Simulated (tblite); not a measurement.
C5H10FNSi2.
Atom-mapped SMILES: `[CH3:1][CH2:2][Si@@:3]1([F:4])[CH2:5][SiH2:6][C@H:7]1[C:8]#[N:9]` (hydrogens: H10, H11, H12 on C1; H13, H14 on C2; H15, H16 on C5; H17, H18 on Si6; H19 on C7)

Cartesian coordinates in Å at the GFN2-xTB level; atoms count from 1:
```
atom  x, y, z in Å
C1     1.8908    1.3460    0.1199
C2     1.9473   -0.1199   -0.3038
Si3    0.2877   -1.0091   -0.1417
F4     0.4863   -2.5467   -0.6467
C5    -0.7095   -0.9852    1.4882
Si6   -2.2626   -0.2462    0.6352
C7    -1.2749   -0.3107   -1.0375
C8    -1.1271    0.9378   -1.6811
N9    -0.9920    1.9705   -2.1636
H10    1.1837    1.8950   -0.4966
H11    1.5824    1.4375    1.1587
H12    2.8688    1.8108    0.0138
H13    2.2831   -0.1773   -1.3407
H14    2.6979   -0.6416    0.2929
H15   -0.8627   -1.9713    1.9175
H16   -0.2949   -0.3659    2.2779
H17   -3.4411   -1.1110    0.6041
H18   -2.5811    1.1171    1.0478
H19   -1.6918   -1.0206   -1.7518
```

Method: GFN2-xTB as coded in tblite; computed harmonic values from a numerical Hessian at the method's own geometry, unscaled. This tight-binding method is rough: wavenumbers can miss measured ones by several per cent, in bad cases by 10 to 20. Modes of hydrogen on silicon can be 10 to 20 % off. One conformer, not necessarily the lowest.

Harmonic wavenumbers (cm⁻¹): 25.2, 65.8, 91.0, 118.5, 126.7, 153.4, 190.1, 205.0, 252.6, 307.1, 325.7, 425.0, 445.5, 461.8, 499.2, 601.5, 624.9, 644.3, 677.0, 691.7, 717.0, 749.8, 759.1, 786.2, 811.6, 926.3, 962.0, 982.9, 1026.8, 1062.0, 1078.4, 1091.0, 1172.0, 1230.7, 1289.7, 1423.2, 1449.9, 1469.3, 1505.4, 1510.6, 2276.4, 2302.4, 2375.7, 2966.7, 2969.0, 2982.3, 3019.0, 3027.0, 3028.7, 3035.6, 3052.1.

A = 1205, B = 1116, C = 809.4 MHz; mass 159.034 u (most abundant isotopes); point group C1, symmetry number 1.

Task: Zero-point energy?

Result: ½Σν̃ = 29985 cm⁻¹ = 358.71 kJ/mol.

Task: Entropy at 273.15 K, 1 bar (ideal gas, RRHO, classical rotation)?

Result: Translation 170.26, rotation 124.72, vibration 147.92: S = 442.9 J/(mol K).

Task: And Cp and H(273.15 K) − H(0)?

Result: Cp = 178.83 J/(mol K), of which vibrations give 145.57 (their classical limit is 51 R = 424.0); H(273.15 K) − H(0) = 29.87 kJ/mol without the zero-point energy, 20.79 from vibrations.

Task: How do the functions run with temperature in this model?

Result: 
```json
{"T (K)": "50", "S (J/(mol K))": "259.4", "Cp (J/(mol K))": "63.1", "H − H(0) (kJ/mol)": "2.30", "G − H(0) (kJ/mol)": "-10.67", "ln q(vib)": "0.98"}
{"T (K)": "100", "S (J/(mol K))": "312.9", "Cp (J/(mol K))": "93.1", "H − H(0) (kJ/mol)": "6.24", "G − H(0) (kJ/mol)": "-25.05", "ln q(vib)": "2.67"}
{"T (K)": "298.15", "S (J/(mol K))": "459.1", "Cp (J/(mol K))": "190.2", "H − H(0) (kJ/mol)": "34.49", "G − H(0) (kJ/mol)": "-102.38", "ln q(vib)": "9.47"}
{"T (K)": "373.15", "S (J/(mol K))": "505.2", "Cp (J/(mol K))": "221.4", "H − H(0) (kJ/mol)": "49.95", "G − H(0) (kJ/mol)": "-138.56", "ln q(vib)": "11.94"}
{"T (K)": "500", "S (J/(mol K))": "576.2", "Cp (J/(mol K))": "263.6", "H − H(0) (kJ/mol)": "80.85", "G − H(0) (kJ/mol)": "-207.23", "ln q(vib)": "15.95"}
{"T (K)": "750", "S (J/(mol K))": "694.7", "Cp (J/(mol K))": "320.2", "H − H(0) (kJ/mol)": "154.38", "G − H(0) (kJ/mol)": "-366.61", "ln q(vib)": "23.27"}
{"T (K)": "1000", "S (J/(mol K))": "792.2", "Cp (J/(mol K))": "357.1", "H − H(0) (kJ/mol)": "239.34", "G − H(0) (kJ/mol)": "-552.82", "ln q(vib)": "29.82"}
```

q(vib) and H(0) count from the zero-point level.

Task: Which modes carry the vibrational entropy at 273.15 K?

Result: 25.2 cm⁻¹: 25.11; 65.8 cm⁻¹: 17.17; 91.0 cm⁻¹: 14.51; 118.5 cm⁻¹: 12.37; 126.7 cm⁻¹: 11.83; 153.4 cm⁻¹: 10.31 J/(mol K); the other 45 give 56.63 together.

Task: Blend soft modes into free rotors: weight 1/[1 + (100 cm⁻¹/ν̃)⁴] for the oscillator and the rest for a rotor with moment μB/(μ + B), μ = h/(8π²ν), B = 10⁻⁴⁴ kg m². What vibrational entropy results?

Result: 134.63 J/(mol K) in place of 147.92, which changes −T·S at 273.15 K by +3.63 kJ/mol.

Hindered rotation and anharmonicity are outside this model. Other conformers, if any are populated, would add a mixing term that is left out. The structure is chiral; the term R ln 2 for an equal mix with its mirror image is left out.

Run time: the GFN2-xTB harmonic vibrations run behind this (19 atoms in its input) took 1.7 s of wall time on one thread of Arm Neoverse N1, with a peak memory of 0.18 GiB. The host was shared with other jobs.
